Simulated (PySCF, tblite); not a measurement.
C4H9F3N2Si.
Cartesian coordinates in Å at the GFN2-xTB level; atoms count from 1:
```xyz
19
C4H9F3N2Si angstrom
C      0.586    1.846   -0.079
C      0.155    0.425    0.068
C      0.762   -0.442    0.872
C      1.941   -0.134    1.737
F      3.035    0.255    1.045
F      2.323   -1.204    2.455
F      1.712    0.850    2.633
Si    -1.322   -0.148   -0.996
N     -2.228   -1.188    0.032
N     -0.937   -1.128   -2.359
H     -0.205    2.496    0.294
H      1.505    2.079    0.451
H      0.722    2.077   -1.135
H      0.419   -1.461    0.962
H     -1.965    1.048   -1.552
H     -2.469   -0.863    0.954
H     -3.004   -1.685   -0.372
H     -0.651   -2.080   -2.194
H     -0.390   -0.732   -3.105
```

Theory: PBE0/pcSseg-1 in PySCF (dipole) on a GFN2-xTB geometry, gas phase.

Take the most abundant isotopes and a rigid rotor. The values belong to one conformer with, in the numbering `[CH3:1]/[C:2](=[CH:3]\[C:4]([F:5])([F:6])[F:7])[SiH:8]([NH2:9])[NH2:10]`, C1–C2–Si8–N9 -141°, C2–Si8–N9–H 50° and -173°, C2–Si8–N10–H 73° and -65°.

Give the principal moments of inertia and the rotational constants in MHz.

Ia = 255.46, Ib = 895.28, Ic = 945.93 u·Å²; 505379 MHz·u·Å²/I gives A = 1978, B = 564.5, C = 534.3 MHz.

What kind of rotor is it?

A near-prolate asymmetric top: κ = (2 × 564.5 − 1978 − 534.3)/(1978 − 534.3) = -0.96.

What does the inertial defect say?

Not planar: Δ = Ic − Ia − Ib = -204.81 u·Å². For a rigid frame Δ = −2 Σ m c², so Σ m c² = 102.40 u·Å² lies off the ab plane: 14.95 from hydrogen and 87.45 from heavier atoms. The atom farthest from that plane is 2.01 Å away.

Give the other two planar moments, Paa and Pbb, and the rms extents of the mass along the axes.

Paa = Σ m a² = (Ib + Ic − Ia)/2 = 792.87 and Pbb = Σ m b² = (Ia + Ic − Ib)/2 = 153.05 u·Å². With the mass M = 170.05 u, the rms extents √(P/M) along a, b and c are 2.16, 0.95, 0.78 Å.

List the rotational levels J(Ka,Kc) to J = 3 (cm⁻¹).

Above 0(0,0):
J = 1: 1(0,1) 0.0367, 1(1,1) 0.0838, 1(1,0) 0.0848
J = 2: 2(0,2) 0.1099, 2(1,2) 0.1561, 2(1,1) 0.1591, 2(2,1) 0.3006, 2(2,0) 0.3006
J = 3: 3(0,3) 0.2198, 3(1,3) 0.2645, 3(1,2) 0.2706, 3(2,2) 0.4106, 3(2,1) 0.4106, 3(3,1) 0.6489, 3(3,0) 0.6489

Which types of transition are allowed, and where do some lines up to J = 4 fall?

The dipole components are |μa| = 3.01 D, |μb| = 0.07 D, |μc| = 0.18 D. The squared components, which scale the intensities, stand as 1.00 : 0.00 : 0.00 (a : b : c). Some lines, for components of 0.1 D or more:

| type | branch | J(Ka,Kc) | MHz | lower level (cm⁻¹) |
| --- | --- | --- | --- | --- |
| a | R | 1(0,1) ← 0(0,0) | 1099 | 0.000 |
| c | Q | 4(1,4) ← 4(0,4) | 1284 | 0.366 |
| c | Q | 3(1,3) ← 3(0,3) | 1340 | 0.220 |
| c | Q | 2(1,2) ← 2(0,2) | 1384 | 0.110 |
| c | Q | 1(1,1) ← 1(0,1) | 1414 | 0.037 |
| a | R | 2(1,2) ← 1(1,1) | 2167 | 0.084 |
| a | R | 2(0,2) ← 1(0,1) | 2197 | 0.037 |
| c | R | 1(1,0) ← 0(0,0) | 2543 | 0.000 |
| a | R | 3(2,2) ← 2(2,1) | 3296 | 0.301 |
| a | R | 3(2,1) ← 2(2,0) | 3298 | 0.301 |
| a | R | 3(1,2) ← 2(1,1) | 3341 | 0.159 |
| c | Q | 4(2,3) ← 4(1,3) | 4137 | 0.419 |
| c | Q | 3(2,2) ← 3(1,2) | 4196 | 0.271 |
| a | R | 4(2,3) ← 3(2,2) | 4395 | 0.411 |
| a | R | 4(3,2) ← 3(3,1) | 4396 | 0.649 |
| a | R | 4(3,1) ← 3(3,0) | 4396 | 0.649 |
| c | R | 3(1,2) ← 2(0,2) | 4816 | 0.110 |
| c | R | 4(1,3) ← 3(0,3) | 5976 | 0.220 |
| c | R | 2(2,0) ← 1(1,0) | 6470 | 0.085 |
| c | R | 2(2,1) ← 1(1,1) | 6499 | 0.084 |
| c | Q | 4(3,2) ← 4(2,2) | 7139 | 0.557 |
| c | Q | 3(3,1) ← 3(2,1) | 7143 | 0.411 |
| c | R | 3(2,1) ← 2(1,1) | 7540 | 0.159 |
| c | R | 4(2,2) ← 3(1,2) | 8598 | 0.271 |
| c | R | 4(2,3) ← 3(1,3) | 8772 | 0.265 |
| c | R | 3(3,0) ← 2(2,0) | 10441 | 0.301 |
| c | R | 4(4,0) ← 3(3,0) | 14398 | 0.649 |

Estimate the classical rotational partition function at 50 K, 100 K and 200 K.

Point group C1, symmetry number σ = 1; q = (√π/σ)·√((kT/h)³/(ABC)), k/h = 20836.6 MHz/K: 77200 at 50 K, 218000 at 100 K, 617000 at 200 K.

Its lowest GFN2-xTB frequency is 15 cm⁻¹, too small to tell a flat minimum from a shallow saddle. Constants of a rigid frame at the computed geometry: no zero-point averaging, no centrifugal distortion. A rigid rotor knows nothing of inversion at nitrogen or internal rotation, which can split or shift real lines. Quadrupole hyperfine structure (14N) is left out.

Wall times with 19 atoms in the input: PBE0/pcSseg-1 NMR shielding in PySCF, 84 s, on one thread of Arm Neoverse N1. Each time covers all that its run computed. The hosts were shared, so the times are rough.
